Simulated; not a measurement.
A search over several starts for the lowest SCF solution of In3N4⁻ at the given spin, in a small basis.

```yaml
crystal:
  periodic: [false, false, false]
  atoms:
    - {symbol: In, position_ang: [-0.289259, -1.438521, 2.147509]}
    - {symbol: In, position_ang: [-1.778279, -0.084509, -2.191042]}
    - {symbol: In, position_ang: [1.786756, 1.921456, 0.768947]}
    - {symbol: N, position_ang: [0.129204, -0.142183, -0.207186]}
    - {symbol: N, position_ang: [0.036478, 0.896998, -1.036117]}
    - {symbol: N, position_ang: [1.087093, -0.261557, 0.678604]}
    - {symbol: N, position_ang: [-0.971984, -0.891684, -0.160715]}
basis:
  gaussian: {orbitals: def2-SVP, initial_orbitals: start.molden}
total_charge: -1
magnetization: {spin_polarized: true, initial_magnetization: 2}
hamiltonian: {xc: pbe, dispersion: d4}
output: {orbitals: {seedname: orbitals}}
```

The file start.molden holds the orbitals of an earlier run on this structure, at another level or in another basis.

```sh
$ dft run in.yaml --threads 4 --pin off --events-out ev --progress --plain --max-ram 8704MiB
```

Shortened log:

```
Functional definition: PBE
1636 factors; their error is unknown
mean field evaluation 1: about -21470.1589 eV, gradient 9.2e0 eV
mean field evaluation 2: about -21470.3972 eV, gradient 3.6e-1 eV
mean field evaluation 4: about -21470.3404 eV, gradient 2.4e-1 eV
mean field evaluation 8: about -21470.3406 eV, gradient 3.5e-5 eV
mean field evaluation 16: about -21470.4022 eV, gradient 4.7e-1 eV
mean field evaluation 32: about -21470.3406 eV, gradient 4.2e-5 eV
mean field evaluation 64: about -21467.4935 eV, gradient 4.0e0 eV
mean field evaluation 96: about -21468.4716 eV, gradient 1.9e0 eV
mean field -21470.34064312 eV, -789.0204655151 hartree, gradient 3.5e-5 eV, S^2 2.013039; 7 other end points of the search recorded, 0 dependent functions left out
reference -21470.34068200 eV, -789.0204669440 hartree; 47, 45 occupied and 87, 89 virtual orbitals, 1636 factors
Total energy: -21470.77027210 eV, -789.0362540889 hartree
```

Run time 12 s (4 threads of Arm Neoverse V2 on a shared host).

In the def2 sets In takes a core potential; there is no spin–orbit coupling. The highest occupied level of the charge -1 triplet lies above zero (up to 0.90 eV). The electron is either unbound and held by the finite basis, or the level is raised by self-interaction error. At PBE0-D4/def2-TZVPD a singlet of charge -1 lies 1.88 eV below the triplet, each at its own geometry. The structure comes from a short search, and lower isomers may exist.
